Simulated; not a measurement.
Valence configurations of Rf3+ (all share [Rn]). Method: Dirac Kohn-Sham, PBE, spin-unpolarised, spherical densities, point nucleus; open shells fill j = l - 1/2 first; computed with a radial shooting solver on a logarithmic mesh with Libxc functionals. Energies are relative to 5f14 7s1; eigenvalues in eV.

valence               E (eV)  e(5f5/2)  e(5f7/2)  e(6d3/2)  e(7p1/2)  e(7s1/2)
5f14 7s1               0.000   -47.090   -44.089         -         -   -28.004
5f13 7s2              18.870   -54.886   -51.764         -         -   -30.050
5f14 7p1               6.250   -48.145   -45.142         -   -22.341         -
5f14 7s0.5 7p0.5       3.118   -47.619   -44.617         -   -22.060   -28.311
5f14 6d1               0.556   -44.872   -41.879   -26.203         -         -
5f14 6d0.5 7s0.5       0.223   -45.969   -42.972   -26.929         -   -27.486
5f13 6d0.5 7s0.5 7p1  25.067   -54.713   -51.594   -30.962   -23.467   -30.090
5f13.5 7s1 7p0.5      11.961   -51.472   -48.410         -   -22.861   -29.333
5f12.5 7s1 7p1.5      40.852   -60.394   -57.208         -   -24.913   -31.877
5f13 6d1 7s1          18.190   -52.503   -49.390   -29.406         -   -28.965

NIST lists [Rn] 5f14 7s1 as the ground configuration; this level of theory agrees among the configurations tried. The energies are those of spherical spin-averaged densities, not of single terms.

Time and hardware: 10 timed runs behind this took 0.21 to 0.24 s of wall time each (median 0.22 s), on one thread (processor not recorded).
